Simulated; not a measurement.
All-electron atom: Lr II in [Xe] 4f14 5d10 5f14 6s1 6p6 7s2 6f1 (not the ground configuration). Calculated with a radial shooting solver on a logarithmic mesh with Libxc functionals: Dirac Kohn-Sham, LDA (Slater exchange, VWN5 correlation), spin-unpolarised, spherical densities, point nucleus; open shells are shared between the two j in proportion to 2j + 1.

Radial electron density D(r) = 4 pi r^2 rho(r):

r (bohr)  D(r) (e/bohr)
0.002306          102.9
0.00275           118.3
0.003253          133.0
0.003879          147.5
0.004588          159.2
0.005471          168.1
0.006472          172.4
0.007717          171.7
0.009129          166.7
0.01089           158.6
0.01298           150.9
0.01536           147.8
0.01831           152.5
0.02166           165.4
0.02583           184.1
0.03055           199.6
0.03643           204.7
0.0431            195.5
0.05139           178.1
0.06128           167.7
0.07249           175.1
0.08644           194.9
0.1023            204.3
0.1219            186.8
0.1442            154.5
0.172             135.5
0.2035            143.8
0.2426            154.9
0.2893            137.2
0.3422            98.40
0.4081            66.17
0.4827            57.14
0.5756            57.18
0.6809            51.80
0.812             40.08
0.9605            28.96
1.145             19.98
1.366             13.09
1.616             7.991
1.927             4.390
2.279             2.486
2.718             1.477
3.215            0.9080
3.833            0.4962
4.535            0.2654
5.407            0.1701
6.448            0.1496
7.627            0.1381
9.095            0.1071
10.76           0.06488
12.83           0.02719
15.18          0.008011
18.1           0.001391
21.41         0.0001581

D(r) has 5 maxima, at r = 0.00690, 0.0353, 0.101, 0.243, 0.553 bohr, and minima at 0.0152, 0.0623, 0.176, 0.498 bohr, inside which lie 2.14, 10.72, 30.43, 63.94 electrons.

Timing: the calculation behind this needed 0.24 s of wall time on one thread (processor not recorded).
